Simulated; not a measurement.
The numbers below are computed, except where a source is named.
Task: Coulomb parameter of the 6d shell of the bohrium ion Bh3+ in the model configuration [Rn] 5f14 6d2.5 7p1.5, as a second difference U = [E(n + 0.5) + E(n - 0.5) - 2 E(n)] / (0.5)^2 with all orbitals relaxed. "Bare": the charge of the atom changes with n. "Screened": the 7p shell takes up the change at fixed total charge, which measures U(6d,6d) + U(7p,7p) - 2 U(6d,7p). Code: a radial shooting solver on a logarithmic mesh with Libxc functionals. Model: Dirac Kohn-Sham, BLYP, spin-unpolarised, spherical densities, point nucleus; open shells are shared between the two j in proportion to 2j + 1. Estimate both.

Result: U(bare) = 11.120 eV, U(screened by 7p) = 1.420 eV.

Cost: 5 timed runs behind this took 0.26 to 0.27 s of wall time each (median 0.27 s), on one thread (processor not recorded).
